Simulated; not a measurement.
Species: Th III. Configuration: [Rn] 5f1 6d1 (the NIST ground configuration). All-electron calculation, Dirac Kohn-Sham, exchange-only PBE, spin-unpolarised, spherical densities, finite nucleus; open shells fill j = l - 1/2 first; Fermi nuclear charge, rms radius 5.7848 fm. Program: a radial shooting solver on a logarithmic mesh with Libxc functionals.

Unscreened Slater integrals over Kohn-Sham orbitals (eV). Large and small components are both included. Empty in this configuration: 6d5/2.

| integral | value |
|---|---|
| F0(5f5/2,5f5/2) | 14.991 |
| F2(5f5/2,5f5/2) | 7.1907 |
| F4(5f5/2,5f5/2) | 4.5936 |
| F0(5f5/2,6d3/2) | 10.081 |
| F2(5f5/2,6d3/2) | 3.8097 |
| G1(5f5/2,6d3/2) | 2.9775 |
| G3(5f5/2,6d3/2) | 2.0610 |
| F0(5f5/2,6p3/2) | 13.264 |
| F2(5f5/2,6p3/2) | 6.1985 |
| G2(5f5/2,6p3/2) | 4.6760 |
| G4(5f5/2,6p3/2) | 3.3439 |
| F0(5f5/2,6p1/2) | 14.326 |
| G2(5f5/2,6p1/2) | 5.6590 |
| F0(5f5/2,6d5/2) | 9.7708 |
| F2(5f5/2,6d5/2) | 3.5812 |
| F4(5f5/2,6d5/2) | 2.0184 |
| G1(5f5/2,6d5/2) | 2.6802 |
| G3(5f5/2,6d5/2) | 1.8754 |
| G5(5f5/2,6d5/2) | 1.3761 |
| F0(6d3/2,6d3/2) | 8.4477 |
| F2(6d3/2,6d3/2) | 4.4820 |
| F0(6d3/2,6p3/2) | 9.7973 |
| F2(6d3/2,6p3/2) | 4.7085 |
| G1(6d3/2,6p3/2) | 5.2763 |
| G3(6d3/2,6p3/2) | 3.2944 |
| F0(6d3/2,6p1/2) | 10.084 |
| G1(6d3/2,6p1/2) | 4.1974 |
| F0(6d3/2,6d5/2) | 8.2837 |
| F2(6d3/2,6d5/2) | 4.3909 |
| G2(6d3/2,6d5/2) | 4.3833 |
| G4(6d3/2,6d5/2) | 2.9161 |
| F0(6p3/2,6p3/2) | 12.399 |
| F2(6p3/2,6p3/2) | 6.7806 |
| F0(6p3/2,6p1/2) | 13.113 |
| G2(6p3/2,6p1/2) | 6.8163 |
| F0(6p3/2,6d5/2) | 9.5206 |
| F2(6p3/2,6d5/2) | 4.4569 |
| G1(6p3/2,6d5/2) | 4.7964 |
| G3(6p3/2,6d5/2) | 3.0036 |
| F0(6p1/2,6p1/2) | 14.025 |
| F0(6p1/2,6d5/2) | 9.7760 |
| G3(6p1/2,6d5/2) | 2.3589 |
| F0(6d5/2,6d5/2) | 8.1311 |
| F2(6d5/2,6d5/2) | 4.3174 |
| F4(6d5/2,6d5/2) | 2.8717 |

The run behind this took 0.19 s of wall time on one thread (processor not recorded).
